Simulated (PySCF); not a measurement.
Magnetic susceptibility: SMILES CCC/C=C(/C)C(=O)O, C7H12O2

Molfile (atoms numbered from 1):
```
C7H12O2
     RDKit          3D

 21 20  0  0  0  0  0  0  0  0999 V2000
    3.1328    0.4902    0.0841 C   0  0  0  0  0  0  0  0  0  0  0  0
    1.8533   -0.2832   -0.2030 C   0  0  0  0  0  0  0  0  0  0  0  0
    0.7287    0.1100    0.7646 C   0  0  0  0  0  0  0  0  0  0  0  0
   -0.4902   -0.7046    0.4958 C   0  0  0  0  0  0  0  0  0  0  0  0
   -1.6112   -0.3522   -0.1370 C   0  0  0  0  0  0  0  0  0  0  0  0
   -2.7677   -1.2969   -0.2942 C   0  0  0  0  0  0  0  0  0  0  0  0
   -1.8861    0.9923   -0.6945 C   0  0  0  0  0  0  0  0  0  0  0  0
   -2.9911    1.4663   -0.8018 O   0  0  0  0  0  0  0  0  0  0  0  0
   -0.7993    1.6612   -1.1170 O   0  0  0  0  0  0  0  0  0  0  0  0
    3.4828    0.2923    1.0951 H   0  0  0  0  0  0  0  0  0  0  0  0
    2.9606    1.5592   -0.0162 H   0  0  0  0  0  0  0  0  0  0  0  0
    3.9162    0.2019   -0.6129 H   0  0  0  0  0  0  0  0  0  0  0  0
    2.0455   -1.3549   -0.1153 H   0  0  0  0  0  0  0  0  0  0  0  0
    1.5226   -0.0814   -1.2230 H   0  0  0  0  0  0  0  0  0  0  0  0
    1.0625   -0.0824    1.7879 H   0  0  0  0  0  0  0  0  0  0  0  0
    0.5248    1.1738    0.6586 H   0  0  0  0  0  0  0  0  0  0  0  0
   -0.4332   -1.7229    0.8634 H   0  0  0  0  0  0  0  0  0  0  0  0
   -2.9142   -1.5397   -1.3463 H   0  0  0  0  0  0  0  0  0  0  0  0
   -2.5983   -2.2147    0.2612 H   0  0  0  0  0  0  0  0  0  0  0  0
   -3.6773   -0.8172    0.0612 H   0  0  0  0  0  0  0  0  0  0  0  0
   -1.0699    2.5198   -1.4800 H   0  0  0  0  0  0  0  0  0  0  0  0
  1  2  1  0
  2  3  1  0
  3  4  1  0
  4  5  2  0
  5  6  1  0
  5  7  1  0
  7  8  2  0
  7  9  1  0
  1 10  1  0
  1 11  1  0
  1 12  1  0
  2 13  1  0
  2 14  1  0
  3 15  1  0
  3 16  1  0
  4 17  1  0
  6 18  1  0
  6 19  1  0
  6 20  1  0
  9 21  1  0
M  END
```

Theory: GIAO CAM-B3LYP/pcSseg-1 magnetisability, rotational g tensor and spin-rotation constants, non-relativistic, gas phase in PySCF 2.14.0. Geometry: GFN2-xTB.

**Question.** How diamagnetic is it, and how anisotropic?

**Answer.** Isotropic -1387 × 10⁻³⁰ J/T², or -83.5 × 10⁻⁶ cm³/mol; principal values -1533, -1417, -1211 × 10⁻³⁰ J/T², anisotropy 282 × 10⁻³⁰ J/T² (root of half the summed squared differences of the principal values). The susceptibility is in cgs units.

**Question.** Split it along the inertial axes a, b, c into diamagnetic and paramagnetic parts about the centre of mass, with the quadrupole moment.

**Answer.** 
```csv
axis,χ (10⁻⁶ cm³/mol),diamagnetic (10⁻⁶ cm³/mol),paramagnetic (10⁻⁶ cm³/mol),summed x² of all electrons (Å²),quadrupole Θ (D Å)
a,-82.8,-546.0,463.2,323.1,-10.54
b,-75.5,-1488.8,1413.3,100.8,+10.60
c,-92.3,-1798.3,1706.0,27.9,-0.06
```
Anisotropies 2χaa − χbb − χcc = +2.2 and 2χbb − χaa − χcc = +24.0 × 10⁻⁶ cm³/mol. Θ is traceless in Buckingham's convention.

**Question.** And the rotational g tensor?

**Answer.** 
```tsv
axis	rotational constant (GHz)	g	nuclear part	electronic part
a	2.8760	-0.0153	0.6105	-0.6258
b	0.9019	-0.0132	0.5856	-0.5988
c	0.7318	-0.0028	0.5838	-0.5865
```
Asymmetric top; isotopes 12C, 1H, 16O; no vibrational averaging.

The PySCF run behind this (21 atoms in its input) needed 62 s of wall time on one thread of Arm Neoverse V2, with a peak memory of 1.1 GiB. The host was shared with other jobs.
